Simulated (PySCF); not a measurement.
# Nuclear repulsion and electron count by hand

System: H4Ge, charge +1, doublet, geometry from GFN2-xTB (a state made from the parent by changing its charge; the spin is typed, not shown lowest). Level: PySCF with B97M-V/cc-pVTZ. Sums are taken with unrounded values, so a last digit can differ.

Coordinates (Å):

```
atom         x         y         z
----  --------  --------  --------
Ge1    0.00000   0.00000   0.00000
H2    -0.67647  -0.62769  -1.22444
H3     0.64960  -0.61379   1.24585
H4    -1.22136   0.65888   0.65193
H5     1.24822   0.58260  -0.67333
```

**Question.** Work out the nuclear repulsion energy and the numbers of alpha and beta electrons.

**Answer.** In atomic units each pair adds Z_i Z_j / r_ij, with r in bohr (1 bohr = 0.529177 Å).
| pair | r (Å) | r (bohr) | Z_i Z_j | term (Eh) |
|---|---|---|---|---|
| Ge1-H2 | 1.5333 | 2.8974 | 32 | 11.0443 |
| Ge1-H3 | 1.5333 | 2.8974 | 32 | 11.0443 |
| Ge1-H4 | 1.5333 | 2.8974 | 32 | 11.0443 |
| Ge1-H5 | 1.5333 | 2.8974 | 32 | 11.0443 |
| H2-H3 | 2.8037 | 5.2983 | 1 | 0.1887 |
| H2-H4 | 2.3394 | 4.4209 | 1 | 0.2262 |
| H2-H5 | 2.3394 | 4.4209 | 1 | 0.2262 |
| H3-H4 | 2.3394 | 4.4209 | 1 | 0.2262 |
| H3-H5 | 2.3394 | 4.4209 | 1 | 0.2262 |
| H4-H5 | 2.8037 | 5.2983 | 1 | 0.1887 |
The sum is 45.4595 Eh; PySCF gives 45.4595 Eh. The atomic numbers add up to 36, so at charge +1 there are 35 electrons; multiplicity 2 means 1 unpaired, so 18 alpha and 17 beta.
